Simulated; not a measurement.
Reactions of `[BH2][Al]([CH2]F)[O]C`.

Calculated with an electronic-structure code (gas phase, PBE0-D4/def2-TZVP geometries, no zero-point term in ΔE). CCSD(T)/CBS adds triple-zeta CCSD(T) − MP2 to the extrapolated MP2 energy (def2 sets, frozen cores). This one scheme is used for every species. DFT in def2-TZVPP. For Ge outer-core shells are correlated without core-valence functions, which leaves a few kJ/mol of doubt a bond. Scalar relativity is left out up to krypton. Each species was taken in one conformer, which may not be the lowest.

| reaction | PBE-D4 (kJ/mol) |
| --- | --- |
| `[BH2][Al]([CH2]F)[O]C` + `[SiH3]S` → `BS[SiH3]` + `C[O][AlH][CH2]F` | -128 |
| `[BH2][Al]([CH2]F)[O]C` + `OBF` → `FBOCF` + `[BH2][AlH][O]C` | 40 |
| `[BH2][Al]([CH2]F)[O]C` + `C=C[SiH2]N` → `BN[SiH2]C=C` + `C[O][AlH][CH2]F` | -172 |
| `[BH2][Al]([CH2]F)[O]C` + `OBF` → `BOBF` + `C[O][AlH][CH2]F` | -136 |
| `[BH2][Al]([CH2]F)[O]C` + `CCN` → `CCNCF` + `[BH2][AlH][O]C` | 1 |
| `[BH2][Al]([CH2]F)[O]C` + `F[SiH2]N[SiH3]` → `BN([SiH3])[SiH2]F` + `C[O][AlH][CH2]F` | -147 |
| `[BH2][Al]([CH2]F)[O]C` + `O[CH2][GeH3]` → `BO[CH2][GeH3]` + `C[O][AlH][CH2]F` | -181 |
| `[BH2][Al]([CH2]F)[O]C` + `NC(=O)S` → `BNC(=O)S` + `C[O][AlH][CH2]F` | -155 |

(1) Give the CCSD(T)/CBS values in the same order. (Estimate.)

Largest T1 diagnostic: 0.016, for `BNC(=O)S`.

## Answers

(1) The calculation gave: -124, 40, -173, -145, 2, -150, -182, -158 kJ/mol.

Wall-clock times of runs on species here (5 to 13 atoms): PBE-D4/def2-TZVPP single point (18 runs), 1.2 to 6 s each on 2 to 4 threads; CCSD(T)/def2-TZVPP single point (18 runs), 2 s to 18 min each on 2 to 4 threads, plus one NVIDIA H100 GPU for one of the runs. They ran on various AMD EPYC, Arm Neoverse and Intel Xeon processors (where recorded). Some hosts and some GPUs were shared, and the program was a development build.
